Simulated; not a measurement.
A set of 12 reactions (ligand exchange), with CCSD(T)/CBS values in kJ/mol:

```
                                                                     reaction      ΔE
                                `OB(F)[SiH2]S` + `OCS` → `SCO[SiH2]S` + `OBF`  -133.3
                   `Cl[Si](Cl)(Cl)[SeH]` + CH₃NH₂ → `CN[Si](Cl)(Cl)Cl` + H₂Se   -15.1
            `[SiH3][SiH2][CH2][GaH2]` + H–F → `F[SiH2][SiH3]` + `[CH3][GaH2]`  -104.8
               `OB(F)[NH][GeH3]` + `[SiH3]S` → `OB(F)S[SiH3]` + `[NH2][GeH3]`    52.7
               `B[Se][SiH2]F` + `N[SiH](O)F` → `O[SiH](F)N[SiH2]F` + `B[SeH]`   -16.4
             `[F][Ge][O][SiH3]` + `CCB(O)O` → `CCB(O)O[SiH3]` + `[OH][Ge][F]`     8.8
       `[SiH3][SiH2]CC=S` + `[OH][Mg][F]` → `[F][Mg][O][SiH3]` + `[SiH3]CC=S`  -117.2
`F[Si](Cl)(O[SiH3])O[SiH3]` + `C=CCS` → `C=CCS[SiH3]` + `O[Si](F)(Cl)O[SiH3]`    45.5
                `F[CH](F)[AlH2]` + `[SiH3][SeH]` → `[AlH2][Se][SiH3]` + `FCF`  -168.0
                 `BC([SiH3])=S` + `C[NH][ZnH]` → `B[N](C)[ZnH]` + `[SiH3]C=S`  -118.4
                             `[SiH3]CBS` + `CC[TeH]` → `CC[Te][SiH3]` + `CBS`   -51.8
       `[OH][Sc]([OH])[O][SiH3]` + `NBS` → `[SiH3]NBS` + `[OH][Sc]([OH])[OH]`    72.5
```

Isolated molecules relaxed with PBE0-D4/def2-TZVP; ΔE leaves out vibrations. CCSD(T)/CBS adds triple-zeta CCSD(T) − MP2 to the extrapolated MP2 energy (def2 sets, frozen cores). This one scheme is used for every species. Functionals use def2-TZVPP. B3LYP here is the variant with VWN-RPA as its local correlation; programs differ in this. Elements past krypton have def2 core potentials. For Ga, Ge, Mg, Sc, Se, Te outer-core shells are correlated without core-valence functions, which leaves a few kJ/mol of doubt a bond. Scalar relativity is left out up to krypton. One conformer a species, not always the lowest. Close contacts that the SMILES don't draw, and that count in the energies: Al···F 1.96 Å in `F[CH](F)[AlH2]`; S···B 2.10 Å in `BC([SiH3])=S`.

Problem. Give the mean, mean absolute and largest difference (level minus CCSD(T)/CBS, kJ/mol) for: PBE-D4, ωB97X-V, ωB97M-V, B2PLYP, r2SCAN, B3LYP, MP2/def2-TZVPP, CCSD/def2-TZVPP, CCSD(T)/def2-TZVPP, MP2/def2-QZVPP, SCS-MP2/def2-QZVPP, HF/CBS(def2), MP2/CBS(def2), CCSD/CBS(def2). (Estimate.)

Solution. Computed: 
| level | mean | mean absolute | largest |
| --- | --- | --- | --- |
| PBE-D4 | 5.1 | 11.0 | 28.3 |
| ωB97X-V | 0.0 | 3.3 | -10.3 |
| ωB97M-V | -0.3 | 2.9 | 8.3 |
| B2PLYP | -1.3 | 3.7 | -15.5 |
| r2SCAN | 1.3 | 4.5 | 14.6 |
| B3LYP | -0.2 | 5.2 | -22.9 |
| MP2/def2-TZVPP | -2.3 | 3.0 | -9.5 |
| CCSD/def2-TZVPP | -1.5 | 5.0 | -9.8 |
| CCSD(T)/def2-TZVPP | -0.6 | 2.4 | 5.8 |
| MP2/def2-QZVPP | -1.9 | 3.5 | -10.0 |
| SCS-MP2/def2-QZVPP | -2.7 | 4.3 | -13.4 |
| HF/CBS(def2) | -7.4 | 17.9 | -38.3 |
| MP2/CBS(def2) | -1.6 | 4.6 | -9.7 |
| CCSD/CBS(def2) | -0.8 | 2.6 | -5.2 |

The largest T1 diagnostic in the set is 0.020, for `BC([SiH3])=S` (customary mark 0.02).

CCSD(T)/CBS is a level of theory with its own doubt, and the functionals carry their triple-zeta basis error, so these figures describe this set and don't rank the functionals.

Wall times of runs on species here (2 to 15 atoms): PBE-D4/def2-TZVPP single point (48 runs), 0.2 to 23 s each on 2 to 8 threads, plus one NVIDIA H100 GPU for 4 of the runs; wB97X-V/def2-TZVPP single point (48 runs), 0.4 to 54 s each on 2 to 8 threads, plus one NVIDIA H100 GPU for 4 of the runs; wB97M-V/def2-TZVPP single point (48 runs), 0.55 to 44 s each on 2 to 8 threads, plus one NVIDIA H100 GPU for 4 of the runs; MP2/def2-QZVPP single point (39 runs), 2.7 to 52 s each on 2 to 8 threads, plus one NVIDIA H100 GPU for 4 of the runs; PBE0-D4/def2-TZVP relaxation (48 runs), 0.76 s to 4.3 min each on 2 to 8 threads, plus one NVIDIA H100 GPU for 4 of the runs; PBE0-D4/def2-TZVP vibrational analysis (36 runs), 1.2 s to 5.2 min each on 2 to 8 threads. They ran on various AMD EPYC, Arm Neoverse and Intel Xeon processors (where recorded). Some hosts and some GPUs were shared with other jobs. The program was a development build.
